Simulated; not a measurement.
Neutral roentgenium, configuration [Rn] 5f14 6d10 7s1 (a chosen configuration; the ground configuration is not known). All-electron calculation, Dirac Kohn-Sham, PBE, spin-unpolarised, spherical densities, finite nucleus; Fermi nuclear charge, rms radius 6.05 fm (estimated from 0.836 A^(1/3) + 0.57 fm). Program: a radial shooting solver on a logarithmic mesh with Libxc functionals.

Unscreened Slater integrals over Kohn-Sham orbitals (eV). Large and small components are both included. Empty in this configuration: 7p1/2.

F0(6d5/2,6d5/2): 12.762
F2(6d5/2,6d5/2): 6.5763
F4(6d5/2,6d5/2): 4.3312
F0(6d5/2,6d3/2): 13.355
F2(6d5/2,6d3/2): 6.8886
G2(6d5/2,6d3/2): 6.8450
G4(6d5/2,6d3/2): 4.5273
F0(6d5/2,7s1/2): 10.654
G2(6d5/2,7s1/2): 4.0526
F0(6d5/2,6p3/2): 15.042
F2(6d5/2,6p3/2): 7.1766
G1(6d5/2,6p3/2): 8.1052
G3(6d5/2,6p3/2): 5.0592
F0(6d5/2,7p1/2): 8.4904
G3(6d5/2,7p1/2): 1.8799
F0(6d3/2,6d3/2): 14.039
F2(6d3/2,6d3/2): 7.3222
F0(6d3/2,7s1/2): 10.958
G2(6d3/2,7s1/2): 3.6050
F0(6d3/2,6p3/2): 16.047
F2(6d3/2,6p3/2): 8.0331
G1(6d3/2,6p3/2): 9.5953
G3(6d3/2,6p3/2): 5.9853
F0(6d3/2,7p1/2): 8.6412
G1(6d3/2,7p1/2): 2.3071
F0(7s1/2,7s1/2): 9.5421
F0(7s1/2,6p3/2): 11.694
G1(7s1/2,6p3/2): 1.6126
F0(7s1/2,7p1/2): 7.9442
G1(7s1/2,7p1/2): 4.8831
F0(6p3/2,6p3/2): 19.332
F2(6p3/2,6p3/2): 10.571
F0(6p3/2,7p1/2): 8.9781
G2(6p3/2,7p1/2): 0.55375
F0(7p1/2,7p1/2): 6.9538

Run time: the run behind this took 0.26 s on one thread (processor not recorded).
